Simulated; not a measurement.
Reactions of C2H6F2OSi, SMILES `CC[Si](O)(F)F`.

Calculated with an electronic-structure code (gas phase, PBE0-D4/def2-TZVP geometries, no zero-point term in ΔE). CCSD(T)/CBS adds triple-zeta CCSD(T) − MP2 to the extrapolated MP2 energy (def2 sets, frozen cores). This one scheme is used for every species. Triplets are unrestricted, without spin–orbit coupling. For Ge outer-core shells are correlated without core-valence functions, which leaves a few kJ/mol of doubt a bond. Scalar relativity is left out up to krypton. Each species was taken in one conformer, which may not be the lowest.

(1) Order these by ΔE at CCSD(T)/CBS, lowest first. (Best estimate.)
A. `CC[Si](O)(F)F` + H–F → `CC[Si](F)(F)F` + H₂O
B. `CC[Si](O)(F)F` + CH₃OH → `CO[Si](O)(F)F` + `CC`
C. `CC[Si](O)(F)F` → `[CH2]` (triplet) + `C[Si](O)(F)F`
D. `CC[Si](O)(F)F` + NH₃ → `CC[Si](N)(O)F` + H–F
E. `CC[Si](O)(F)F` + `N[SiH](O)F` → `O[SiH](F)N[Si](O)(F)F` + `CC`
F. `CC[Si](O)(F)F` + NH₃ → `N[Si](O)(F)F` + `CC`
G. `CC[Si](O)(F)F` + H–F → `O[Si](F)(F)F` + `CC`
H. `CC[Si](O)(F)F` + `[OH][GeH2][OH]` → `C[O][GeH2][OH]` + `C[Si](O)(F)F`

Largest T1 diagnostic: 0.012, for `[OH][GeH2][OH]`.

## Answers

(1) G (-34.0 kcal/mol), B (-26.4 kcal/mol), E (-18.2 kcal/mol), F (-15.8 kcal/mol), A (-9.2 kcal/mol), H (+11.0 kcal/mol), D (+21.7 kcal/mol), C (+101.0 kcal/mol).

Wall times of runs on species here (2 to 14 atoms): PBE0-D4/def2-TZVP relaxation (17 runs), 0.76 to 47 s each on 2 to 4 threads, plus one NVIDIA H100 GPU for 2 of the runs; PBE0-D4/def2-TZVP vibrational analysis (15 runs), 0.8 s to 3.2 min each on 2 to 4 threads. They ran on various AMD EPYC, Arm Neoverse and Intel Xeon processors (where recorded). Some hosts and some GPUs were shared, and the program was a development build.
